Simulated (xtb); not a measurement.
xtb input:

```bash
xtb mol.xyz --gfn 2 --sp --chrg -1 --uhf 1
```
mol.xyz:
```
3

Zr     0.21365065    -0.00007267    -0.05005740
F     -0.74201059     1.35210404    -1.03129778
F     -0.20754787    -1.35178106     1.25377510
```

**Question.** Predict the final energy.

**Answer.** -11.26688 Eh (GFN2-xTB).
